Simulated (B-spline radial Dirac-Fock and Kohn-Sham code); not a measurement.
# Internal conversion coefficients of At at 291 keV

Z = 85 (astatine), transition energy 291 keV. The computed values come from a radial atomic solver: a Dirac-Hartree-Slater potential of the neutral atom with a Latter tail (no hole, which puts coefficients of high multipoles low close above an edge), finite nucleus with surface currents. Subshells that would emit electrons below 1 keV are left out.

The run's input, task.json:

```json
{"items": [{
  "Z": 85,
  "q": 0,
  "cfg": [[1, 0, 2], [2, 0, 2], [2, 1, 6], [3, 0, 2], [3, 1, 6], [3, 2, 10], [4, 0, 2], [4, 1, 6], [4, 2, 10], [4, 3, 14], [5, 0, 2], [5, 1, 6], [5, 2, 10], [6, 0, 2], [6, 1, 5]],
  "A": 210,
  "rrms": 5.5391,
  "do": "conversion",
  "gamma": [291.0],
  "edges": {"K": 95730.0, "L1": 17493.0, "L2": 16785.0, "L3": 14214.0, "M1": 4317.0, "M2": 4008.0, "M3": 3426.0, "M4": 2909.0, "M5": 2787.0, "N1": 1042.0, "N2": 886.0, "N3": 740.0, "N4": 533.0, "N5": 507.0, "N6": 210.0, "N7": 210.0, "O1": 195.0, "O2": 148.0, "O3": 115.0}
}]}
```

Launch: `python xray2_run.py task.json out`

| subshell | electron energy (keV) | E2 | E3 | E4 | M2 | M5 |
| --- | --- | --- | --- | --- | --- | --- |
| K | 195.27 | 0.0726 | 0.191 | 0.513 | 1.64 | 28.4 |
| L1 | 273.51 | 0.0114 | 0.0555 | 0.298 | 0.356 | 20.3 |
| L2 | 274.21 | 0.0296 | 0.340 | 2.45 | 0.0536 | 6.85 |
| L3 | 276.79 | 0.0136 | 0.118 | 0.750 | 0.0286 | 31.9 |
| M1 | 286.68 | 0.00275 | 0.0149 | 0.0872 | 0.0874 | 5.92 |
| M2 | 286.99 | 0.00776 | 0.0922 | 0.688 | 0.0144 | 2.03 |
| M3 | 287.57 | 0.00375 | 0.0332 | 0.213 | 0.00805 | 10.3 |
| M4 | 288.09 | 4.62e-05 | 0.000612 | 0.0184 | 0.000124 | 0.303 |
| M5 | 288.21 | 2.66e-05 | 0.000563 | 0.0114 | 1.31e-05 | 0.409 |
| N1 | 289.96 | 0.000732 | 0.00409 | 0.0243 | 0.0234 | 1.65 |
| N2 | 290.11 | 0.00204 | 0.0244 | 0.183 | 0.00381 | 0.548 |
| N3 | 290.26 | 0.000979 | 0.00870 | 0.0561 | 0.00211 | 2.78 |
| N4 | 290.47 | 1.33e-05 | 0.000177 | 0.00536 | 3.58e-05 | 0.0897 |
| N5 | 290.49 | 7.51e-06 | 0.000162 | 0.00331 | 3.71e-06 | 0.121 |
| N6 | 290.79 | 2.33e-08 | 2.41e-07 | 2.58e-06 | 1.62e-08 | 0.000340 |
| N7 | 290.79 | 2.73e-08 | 1.51e-07 | 2.79e-06 | 1.19e-08 | 0.000146 |
| total |  | 0.146 | 0.893 | 5.37 | 2.22 | 113 |

Q: For a pure E3 transition, what fraction of decays emits a photon?

A: 1/(1 + α) = 0.528 with the total α = 0.893; the total includes the outer subshells that are not listed.
